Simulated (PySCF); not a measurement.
C5H9F3Ge.
SMILES: `FC(F)(F)CC1[CH2][GeH2][CH2]1`

A linear-response calculation (PySCF, def2-SVPD basis, gas phase, vertical, core orbitals frozen in the response) gave these numbers; the functional is withheld.

Orbital energies (eV): HOMO-3 -9.49, HOMO-2 -9.01, HOMO-1 -8.03, HOMO -7.88, LUMO -0.09, LUMO+1 0.14, LUMO+2 0.37.

```
state  E (eV)      f  main configurations (H = HOMO, L = LUMO)
   S1    6.92  0.017                               H-1→L (89%)
   S2    7.06  0.056                    H→L (63%), H→L+1 (25%)
   S3    7.11  0.017                    H→L+1 (71%), H→L (19%)
   S4    7.30  0.034                             H-1→L+1 (90%)
   S5    7.42  0.069                               H→L+2 (94%)
   S6    7.67  0.242                             H-1→L+2 (87%)
```

Triplets, Tamm–Dancoff:

| state | E (eV) | λ (nm) | main configurations (H = HOMO, L = LUMO) |
| --- | --- | --- | --- |
| T1 | 6.16 | 201.2 | H→L (92%) |
| T2 | 6.50 | 190.7 | H-1→L (86%) |
| T3 | 6.92 | 179.3 | H→L+1 (92%) |
| T4 | 7.03 | 176.3 | H-1→L+1 (86%) |

Vertical ionisation energy by ΔSCF with the same functional: 10.03 eV. Mean static polarisability: 92.4 au.

Question: Which of these was used?
A. PBE
B. CAM-B3LYP
C. HF
D. B3LYP

Answer: D. B3LYP is a global hybrid with 20% exact exchange. In this run −ε(HOMO) = 7.88 eV differs from the ΔSCF value by -2.16 eV, and S1 differs from the orbital gap of 7.79 eV by -0.86 eV. The ratio −ε(HOMO)/IP is 0.78. Usual ranges for neutral molecules in this basis: 0.67 to 0.83 with B3LYP, 0.5 to 0.7 with PBE, 0.85 to 0.93 with CAM-B3LYP; with Hartree–Fock the ratio is 1 or more (Koopmans' value less the relaxation energy is the ΔSCF value).

Method: TDDFT B3LYP/def2-SVPD, vertical, gas phase, core orbitals frozen in the response (PySCF 2.14.0, density-fitted response routines). One conformer (not necessarily the lowest) at the PBE0-D3(BJ)/def2-SVP geometry, without solvent, vibrations or thermal averaging. Relativistic effects, spin–orbit coupling among them, are left out although an element past zinc is present.

Shape of the structure used: `[F:1][C:2]([F:3])([F:4])[CH2:5][CH:6]1[CH2:7][GeH2:8][CH2:9]1`: F1–C2–C5–C6 -63°, C2–C5–C6–C7 68°.

The TDDFT B3LYP/def2-SVPD run behind this (18 atoms in its input) needed 14 min (wall time) on one thread of Arm Neoverse N1, with a peak memory of 1.2 GiB. The host was shared, so the time is rough.
